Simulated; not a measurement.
Relaxation path of Ga3O2 (start arrangement: trapezoid, atoms in the order Ga-O-Ga-Ga-O). Method: PBE-D3(BJ)/def2-TZVP, unrestricted as run.

```xyz
5

Ga    -2.0349    -0.7082     0.0000
O     -1.0175     1.0622     0.0000
Ga     0.0000    -0.7082     0.0000
Ga     1.0175     1.0622     0.0000
O      2.0349    -0.7082     0.0000
```
Charge 0, spin multiplicity 2.

Energy above the end point at the optimiser's evaluations (trial steps that it rejected included):

(evaluation, kcal/mol): (1, 128.14); (2, 57.38); (3, 37.06); (4, 24.90); (5, 7.78); (6, 3.68); (7, 1.43); (8, 0.22); (9, 0.00); (10, 0.00); (11, 0.00)

Distances along the way (Å):

```csv
evaluation,Ga1–Ga3
1,2.03
3,2.40
5,2.70
7,3.24
9,3.61
11,3.63
```

Outcome: the atoms rearrange to a network that is planar, 5 bonds (1 Ga with 1 neighbour, 2 Ga with 2 neighbours, 1 O with 2 neighbours, 1 O with 3 neighbours); minimum (C2v). The multiplicity was held at 2; other spin states were not compared, and one may lie lower. <S²> = 0.75.
